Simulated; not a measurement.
Results at the PBE0-D4/def2-TZVP geometry: size of the dipole moment (ωB97M-V/def2-TZVPP) 1.71 D; size of the dipole moment (PBE/def2-TZVPP) 1.52 D; LUMO energy (ωB97M-V/def2-TZVPP) 0.59 eV.

Question: Which molecule gave them?
A. `F[SiH](S)S`
B. `CB1O[SiH]1[GeH3]`
C. `F[C]1([ZnH])C=CS1`
D. `C=C(O)C=N`

Answer: C. The others give `F[SiH](S)S`: 1.29, 1.23, 1.66; `CB1O[SiH]1[GeH3]`: 1.23, 1.14, 0.86; `C=C(O)C=N`: 2.61, 2.32, 0.77.

Wall times of runs on species here: PBE0-D4/def2-TZVP vibrational analysis (3 runs), 1.7 to 2.8 min each. They ran on 2 to 4 threads of various AMD EPYC and Arm Neoverse processors. Shared hosts; development build.
